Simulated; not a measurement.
Reactions of `C[Si](O)(O)F`.

Calculated with an electronic-structure code (gas phase, PBE0-D4/def2-TZVP geometries, no zero-point term in ΔE). CCSD(T)/CBS is the MP2 limit (def2-TZVPP, def2-QZVPP) plus CCSD(T) − MP2 in def2-TZVPP, frozen cores. Small cases extrapolate CCSD(T) itself. For Br outer-core shells are correlated without core-valence functions, which leaves a few kJ/mol of doubt a bond. Scalar relativity is left out up to krypton. Each species was taken in one conformer, which may not be the lowest.

| reaction | MP2/CBS(def2) (kcal/mol) |
| --- | --- |
| `C[Si](O)(O)F` → `O[SiH2]OCF` | 81.7 |
| `C[Si](O)(O)F` + HBr → `C[Si](O)(O)Br` + H–F | 10.2 |
| `C[Si](O)(O)F` → `OC[SiH](O)F` | 59.7 |
| `C[Si](O)(O)F` → `CO[SiH](O)F` | 27.9 |
| `C[Si](O)(O)F` + `CO[SiH2]O[SiH3]` → `CO[SiH2][Si](O)(O)F` + `CO[SiH3]` | 64.8 |
| `C[Si](O)(O)F` → CH₃OH + `O[Si]F` | 93.3 |
| `C[Si](O)(O)F` + SiH₄ → `C[Si](O)(O)[SiH3]` + H–F | 44.4 |
| `C[Si](O)(O)F` + `O[Si]1(Cl)CO1` → `CO[Si]1(Cl)CO1` + `O[SiH](O)F` | 27.4 |
| `C[Si](O)(O)F` + NH₃ → `N[Si](O)(O)F` + CH₄ | -16.2 |
| `C[Si](O)(O)F` + H–F → `O[Si](O)(F)F` + CH₄ | -34.8 |

(1) Give the CCSD(T)/CBS values in the same order. (Best estimate.)

Largest T1 diagnostic: 0.015, for `O[Si]F`.

Extrapolated directly: `C[Si](O)(O)F` → CH₃OH + `O[Si]F`.

## Answers

(1) The calculation gave: 78.5, 12.2, 57.8, 26.6, 61.9, 89.7, 43.7, 26.3, -15.9, -35.0 kcal/mol.

Wall times of runs on species here: PBE0-D4/def2-TZVP vibrational analysis (17 runs), 1.2 s to 3.3 min each. They ran on 2 to 4 threads of various AMD EPYC, Arm Neoverse and Intel Xeon processors (where recorded), plus one NVIDIA H100 GPU for 2 of the runs. Some shared hosts and GPUs; development build.
